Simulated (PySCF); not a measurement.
## Static response to an electric field

C4H5NO2S.
Geometry (GFN2-xTB, Å), atoms numbered from 1 in this order:
```
atom  x, y, z in Å
C1    -2.1085   -0.3546    0.6445
S2    -1.1388   -1.0013   -0.7875
O3    -1.4663   -0.1576   -1.9351
C4     0.4275   -0.3389   -0.1599
C5     1.3324    0.4989   -0.8569
C6     2.3537    0.6531    0.0316
O7     2.0914   -0.0311    1.1484
N8     0.8958   -0.6464    1.0213
H9    -1.6794   -0.7759    1.5458
H10   -3.1376   -0.6751    0.5185
H11   -2.0569    0.7285    0.6523
H12    1.2058    0.9047   -1.8369
H13    3.2766    1.1961   -0.0040
```

Level: wB97X-D/def2-SVPD (PySCF), static field, nuclei fixed, core orbitals frozen in the response. The polarisability tensor in these axes (au):

```
x   94.67 10.86  4.11
y   10.86 62.17 -3.47
z    4.11 -3.47 77.92
```

**Question.** What are the eigenvalues, a third of the trace, and Δα (Δα² = ½Σ(αi − αj)² over the three pairs)?

**Answer.** Principal values 57.85, 78.52 and 98.39 au; mean 78.25 au = 11.60 Å³ = 12.90 × 10⁻⁴⁰ C²·m²/J; Δα = 35.11 au (45 % of the mean).

**Question.** What is the dipole moment, and where does it point?

**Answer.** (1.13, 1.00, 1.22) D, 1.94 D in size, pointing from the negative to the positive side. Measured along this direction, the outermost atoms are O3 at the negative end and H13 at the positive end.

**Question.** Rayleigh depolarisation ratio (linearly polarised light, static tensor)?

**Answer.** ρ = 3Δα²/(45ᾱ² + 4Δα²) = 3698.9/(275569 + 4931.8) = 0.0132.

**Question.** Find the Langevin capture rate constant for H3O+ (19.018 u) meeting this molecule (131.004 u), k = 2.342 × 10⁻⁹ cm³/s × √(α in Å³ / reduced mass in u).

**Answer.** The reduced mass is 16.61 u, so k = 1.96 × 10⁻⁹ cm³/s. The formula leaves out the permanent dipole, which adds to the capture rate.

**Question.** Form Σ f/ω² (atomic units) for the 8 lowest TDDFT singlets, given as eV and f, and set it beside the mean polarisability, which is this sum over all singlets: 5.47, 0.0414; 6.05, 0.0093; 6.44, 0.0063; 6.47, 0.1052; 6.58, 0.0635; 6.67, 0.0113; 7.17, 0.0108; 7.20, 0.0239.

**Answer.** They add up to 4.96 au, 6.3 % of the 78.25 au; the largest single term is 1.86 au, from the state at 6.47 eV. Terms in order: 1.03, 0.19, 0.11, 1.86, 1.09, 0.19, 0.16, 0.34 au. Higher excitations give the rest. The strengths listed sum to 0.272.

**Question.** Estimate the molar refractivity from the static electronic polarisability.

**Answer.** Lorentz–Lorenz: R = (4π/3)N_A α = 2.5225 cm³/(mol·Å³) × 11.60 Å³ = 29.3 cm³/mol, in the limit of long wavelengths.

**Question.** Refractivity n − 1 of an ideal gas of it at 500 K and 1 atm, from the electronic α?

**Answer.** N = p/kT = 1.4678 × 10¹⁹ cm⁻³, so n − 1 = 2π × N × 11.60 × 10⁻²⁴ cm³ = 1069 × 10⁻⁶ at long wavelengths.

Geometry: GFN2-xTB, one conformer, isolated molecule.

Run time: the TDDFT wB97X-D/def2-SVPD run behind this (13 atoms in its input) took 55 s on one thread (processor not recorded).
